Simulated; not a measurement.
Input:

Input:
```yaml
crystal:
  periodic: [false, false, false]
  atoms:
    - {symbol: Si, position_ang: [-0.85719512, 0.00963483, -0.62771080]}
    - {symbol: C, position_ang: [-1.93400580, 1.55640902, -0.54613414]}
    - {symbol: C, position_ang: [-1.34512872, -1.23024575, 0.70420793]}
    - {symbol: N, position_ang: [0.80115567, 0.45706967, -0.32931683]}
    - {symbol: Si, position_ang: [2.03704543, -0.41006031, 0.52110299]}
    - {symbol: H, position_ang: [-2.97773735, 1.31430442, -0.75478895]}
    - {symbol: H, position_ang: [-1.61403076, 2.30441026, -1.27402086]}
    - {symbol: H, position_ang: [-1.87416718, 2.00275376, 0.45167705]}
    - {symbol: H, position_ang: [-2.38100970, -1.54500702, 0.56638459]}
    - {symbol: H, position_ang: [-0.72158261, -2.12562593, 0.67514779]}
    - {symbol: H, position_ang: [-1.25400399, -0.78215465, 1.69883776]}
    - {symbol: H, position_ang: [1.12909098, 1.26893746, -0.83463508]}
    - {symbol: H, position_ang: [2.14956654, -1.81303656, 0.05128695]}
    - {symbol: H, position_ang: [3.32482403, 0.28538765, 0.29060340]}
    - {symbol: H, position_ang: [1.76786292, -0.46048023, 1.97879180]}
basis:
  gaussian:
    orbitals: 6-31G*
hamiltonian:
  xc: {name: PBE0}
magnetization: {spin_polarized: true, initial_magnetization: 1}
```

Question: What final total energy does it print?

Answer: -715.52845 Eh (PBE0/6-31G*).

It need not be the lowest isomer of its formula.
